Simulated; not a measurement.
The lawrencium ion Lr43+, 60 electrons, occupied as [Kr] 4d10 4f14.

Calculated with a radial shooting solver on a logarithmic mesh with Libxc functionals: scalar-relativistic Kohn-Sham, BLYP, spin-polarised, spherical densities, finite nucleus; Fermi nuclear charge, rms radius 5.95 fm (estimated from 0.836 A^(1/3) + 0.57 fm).

Energy parts (eV):
| part | energy |
|---|---|
| total | -992812.36 |
| kinetic | 1239691.50 |
| electron-nucleus | -2476816.46 |
| Hartree | 258431.42 |
| exchange-correlation | -14118.83 |

Orbitals (lengths in bohr, moments of r in powers of bohr; <r^-3> diverges for s and p1/2; r(90%) holds 90 % of the orbital's charge):
orbital  occ.  eigenvalue (eV)  <1/r>  <r^-3>  r(90%)      <r>
1s          2        -155389.0  153.0       -  0.0215  0.01142
2s          2        -31691.46  36.16       -  0.0753  0.04788
2p          6        -25438.35  28.01   78230  0.0760  0.04630
3s          2        -9422.678  13.17       -   0.182   0.1238
3p          6        -7726.092  10.93   19970   0.196   0.1307
3d         10        -6512.575  9.988    1974   0.185   0.1196
4s          2        -3626.476  5.849       -   0.374   0.2626
4p          6        -3064.676  4.992    5777   0.411   0.2862
4d         10        -2596.017  4.528   540.5   0.429   0.2926
4f         14        -2140.883  4.215   128.9   0.418   0.2764

The highest occupied level is 4f at -2140.9 eV. For comparison, the ionisation energy in NIST's Atomic Spectra Database is 2010 eV (theoretical). In exact Kohn-Sham theory the highest level is minus the ionisation energy, but local and semilocal functionals leave it too shallow, through self-interaction and a potential that decays too fast; potentials with the right tail come closer. The electron density at the nucleus is 1.778e+07 e/bohr^3 (large components only). Summed over all electrons, <r^2> = 3.262 bohr^2, which gives a Langevin (diamagnetic) susceptibility term of -2.58 x 10^-6 cm^3/mol.

Beside tabulated values, note that scalar-relativistic runs lack spin-orbit coupling.

Timing: the calculation behind this needed 0.2 s on one thread (processor not recorded).
